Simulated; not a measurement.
The numbers below are computed, except where a source is named.
All-electron atom: No+ in [Rn] 5f14 7s1 (the NIST ground configuration).

Level of theory: scalar-relativistic Kohn-Sham, PBEsol, spin-unpolarised, spherical densities, finite nucleus; Fermi nuclear charge, rms radius 5.9 fm (estimated from 0.836 A^(1/3) + 0.57 fm) (a radial shooting solver on a logarithmic mesh with Libxc functionals).

Energy parts (hartree):
| part | energy |
|---|---|
| total | -36533.0426 |
| kinetic | 45139.4997 |
| electron-nucleus | -94492.7008 |
| Hartree | 13383.3085 |
| exchange-correlation | -563.1500 |

Orbitals (lengths in bohr, moments of r in powers of bohr; r(max) is where P^2 peaks):
\begin{tabular}{lrrrr}
orbital & occ. & eigenvalue (hartree) & <r> & r(max) \\ \hline
1s & 2 & -5508.669 & 0.01162 & 0.006636 \\
2s & 2 & -1073.478 & 0.04871 & 0.04085 \\
2p & 6 & -854.7924 & 0.04692 & 0.03613 \\
3s & 2 & -279.7236 & 0.1261 & 0.1166 \\
3p & 6 & -220.3988 & 0.1329 & 0.1221 \\
3d & 10 & -176.9233 & 0.1216 & 0.1004 \\
4s & 2 & -75.41120 & 0.2703 & 0.2585 \\
4p & 6 & -56.11941 & 0.2960 & 0.2816 \\
4d & 10 & -39.55387 & 0.3057 & 0.2840 \\
4f & 14 & -23.01250 & 0.2945 & 0.2420 \\
5s & 2 & -17.60115 & 0.5455 & 0.5235 \\
5p & 6 & -11.36830 & 0.6211 & 0.5883 \\
5d & 10 & -5.64203 & 0.7161 & 0.6544 \\
5f & 14 & -0.47309 & 1.054 & 0.7850 \\
6s & 2 & -2.60238 & 1.206 & 1.096 \\
6p & 6 & -1.20384 & 1.560 & 1.352 \\
7s & 1 & -0.35822 & 3.399 & 2.928 \\
\end{tabular}

The highest occupied level is 7s at -9.748 eV. The electron density at the nucleus is 1.634e+07 e/bohr^3 (large components only). The density falls to 0.001 e/bohr^3 at r = 4.28 bohr. Summed over all electrons, <r^2> = 64.85 bohr^2, which gives a Langevin (diamagnetic) susceptibility term of -51.4 x 10^-6 cm^3/mol.

Run time: the calculation behind this took 0.19 s of wall time on one thread (processor not recorded).
